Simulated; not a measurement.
Input for the program:
Input:
```yaml
crystal:
  periodic: [false, false, false]
  atoms:
    - {symbol: O, position_ang: [-0.69438500, -1.24941139, -0.21223180]}
    - {symbol: S, position_ang: [-0.00917055, -0.00457520, 0.24346489]}
    - {symbol: O, position_ang: [-0.72815248, 1.23702084, -0.16677856]}
    - {symbol: O, position_ang: [1.44087858, 0.02154096, -0.10791941]}
basis:
  gaussian:
    orbitals: cc-pVDZ
hamiltonian:
  xc: r2scan
total_charge: -1
magnetization: {spin_polarized: true, initial_magnetization: 1}
```

What does this run give for the number of basis functions, <S^2>, total energy?


```yaml
number_of_basis_functions: 60
"<S^2>": 0.754
total_energy: -623.7129 Eh
```

A gas-phase anion may not be bound at this level; its values then depend on the basis.
